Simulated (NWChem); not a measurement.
```json
[
 {"": "A", "SMILES": "[CH3][Ge][SiH3]", "formula": "CH6GeSi, singlet", "geometry optimised at": "PBE-D3(BJ)/def2-SVP"},
 {"": "B", "SMILES": "[NH]=[W](=[O])([OH])[F]", "formula": "WNH2O2F", "geometry optimised at": "PBE-D3(BJ)/def2-SVP"},
 {"": "C", "SMILES": "[W](=[O])(=[O])([SH])[Cl]", "formula": "WHSO2Cl", "geometry optimised at": "PBE0/def2-SVP"},
 {"": "D", "SMILES": "C=C(F)[Si@@H](O)F", "formula": "C2H4F2OSi", "geometry optimised at": "B3LYP/6-31G* (spherical d)"}
]
```

Task: Rank by dipole moment, lowest first, as NWChem gives it at BLYP/def2-SVP; def2 core potentials past Kr. Flexible species stand in one conformer each, which need not be the lowest.

Result: A (1.17 D), D (1.45 D), C (2.51 D), B (3.13 D)
